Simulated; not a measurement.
Reactions of BClH4SeSi, SMILES `[SiH3]B(Cl)[SeH]`.

Computed with an electronic-structure code on PBE0-D4/def2-TZVP structures; ΔE is electronic, products minus reactants. CCSD(T)/CBS is the MP2 limit (def2-TZVPP, def2-QZVPP) plus CCSD(T) − MP2 in def2-TZVPP, frozen cores. This one scheme is used for every species. For Ge, Se outer-core shells are correlated without core-valence functions, which leaves a few kJ/mol of doubt a bond. Scalar relativity is left out up to krypton. Each species was taken in one conformer, which may not be the lowest.

```tsv
reaction	CCSD(T)/CBS(def2) (eV)
`[SiH3]B(Cl)[SeH]` + H₂O → `OB([SiH3])Cl` + H₂Se	?
`[SiH3]B(Cl)[SeH]` + HCl → `[SiH3]B(Cl)Cl` + H₂Se	-0.03
`[SiH3]B(Cl)[SeH]` + `C[O][GeH]([F])[F]` → `C[O][Ge]([F])([F])[SeH]` + `[SiH3]BCl`	0.34
`[SiH3]B(Cl)[SeH]` + `C[SiH2][B](C)[AlH2]` → `C[SiH2][B]([AlH2])[SiH3]` + `CB(Cl)[SeH]`	-0.30
`[SiH3]B(Cl)[SeH]` + `FCO[SiH3]` → `FCO[SiH2][SiH3]` + `ClB[SeH]`	-0.04
`[SiH3]B(Cl)[SeH]` + CH₄ → `CB([SiH3])Cl` + H₂Se	?
`[SiH3]B(Cl)[SeH]` + `BC` → `CBB([SiH3])Cl` + H₂Se	0.94
`[SiH3]B(Cl)[SeH]` + `BC` → `B[SeH]` + `CB([SiH3])Cl`	?
`[SiH3]B(Cl)[SeH]` + `CB[SiH]1C[SiH2]1` → `CBB([SiH3])Cl` + `[SeH][SiH]1C[SiH2]1`	0.65
`[SiH3]B(Cl)[SeH]` + H–F → `FB([SiH3])[SeH]` + HCl	-0.31
```

**Question.** Fill in the missing values. (Best estimate.)

**Answer.** The program gave: `[SiH3]B(Cl)[SeH]` + H₂O → `OB([SiH3])Cl` + H₂Se: -0.55 eV; `[SiH3]B(Cl)[SeH]` + CH₄ → `CB([SiH3])Cl` + H₂Se: +0.85 eV; `[SiH3]B(Cl)[SeH]` + `BC` → `B[SeH]` + `CB([SiH3])Cl`: -0.16 eV.

Largest T1 diagnostic: 0.014, for `C[SiH2][B]([AlH2])[SiH3]`.

Wall times of runs on species here (2 to 15 atoms): PBE0-D4/def2-TZVPP single point (24 runs), 0.15 to 6.5 s each on 2 to 4 threads, plus one NVIDIA H100 GPU for one of the runs; CCSD(T)/def2-TZVPP single point (24 runs), 0.25 s to 19 min each on 2 to 4 threads, plus one NVIDIA H100 GPU for 2 of the runs. They ran on various AMD EPYC and Arm Neoverse processors (where recorded). Some hosts and some GPUs were shared, so the times are rough. The program was a development build.
